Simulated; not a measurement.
PBE against PBE0 for C2H8F2Si2 (SMILES CC[SiH2][SiH](F)F), multiplicity 1. Each level is taken at its own relaxed geometries (where no basis is named, def2-TZVP; DFT functionals carry a dispersion term only where D3 is named).

The structure compared is the lowest at PBE0 among those that both levels reach and that pass the checks made (modes over 15 cm⁻¹, clear bonding, no singlet with degenerate open orbitals and, where defined, T1 under 0.022 for singlets or 0.03 for open shells and <S²> within 0.1 of the pure value). Its geometry at PBE0:

```xyz
14

C     -1.2024    -1.6294     1.1547
C     -0.1145    -1.0337     0.2647
Si    -0.2632     0.8289     0.0475
Si     1.4235     1.6997    -1.3293
F      1.3697     0.9928    -2.7604
F      2.8556     1.3572    -0.7108
H     -1.0818    -2.7109     1.2570
H     -1.1778    -1.1991     2.1590
H     -2.1988    -1.4467     0.7448
H      0.8777    -1.2483     0.6751
H     -0.1368    -1.4931    -0.7289
H     -1.5733     1.1915    -0.5657
H     -0.1743     1.5280     1.3618
H      1.3963     3.1628    -1.5696
```
Charge 0, spin multiplicity 1.

| quantity | PBE | PBE0 | PBE − PBE0 |
|---|---|---|---|
| CC[SiH2][SiH](F)F (C1) above CC[SiH2][SiH](F)F (Cs) [another conformation, C–C–Si–Si torsions 61° against 180°] (kcal/mol) | 0.5 | 0.4 | 0.0 |
| CC[SiH2][SiH](F)F (C1) above CC[SiH2][SiH](F)F (Cs) [another conformation, C–Si–Si–F torsions 58/175° against 58°] (kcal/mol) | 0.3 | 0.3 | 0.0 |
| mean C–C bond (Å) | 1.536 | 1.527 | +0.009 |
| mean C–H bond (Å) | 1.101 | 1.094 | +0.007 |
| mean C–Si bond (Å) | 1.894 | 1.881 | +0.013 |
| mean F–Si bond (Å) | 1.617 | 1.597 | +0.020 |
| mean Si–H bond (Å) | 1.498 | 1.489 | +0.010 |
| mean Si–Si bond (Å) | 2.354 | 2.345 | +0.009 |
| highest mode (cm⁻¹) | 3040 | 3123 | -83 |
| harmonic zero-point energy (kcal/mol) | 59.39 | 61.30 | -1.91 |

Energy differences are electronic, without zero-point terms. The ab initio and DFT runs are restricted. Only some starts were tried; other isomers or loose complexes may lie lower. Modes are matched by rank, not by symmetry. 

PBE0 is itself an approximate functional, so these are differences between two approximations. Differences are taken before rounding.
Bonds are judged by distance (1.2 times the sum of covalent radii, 1.32 for bridging hydrogen, 1.5 where pieces are held stiffly; atoms across a flat four-ring of two O, N, S or halogen bridges, and doubly bridged s-block atoms, are not joined).
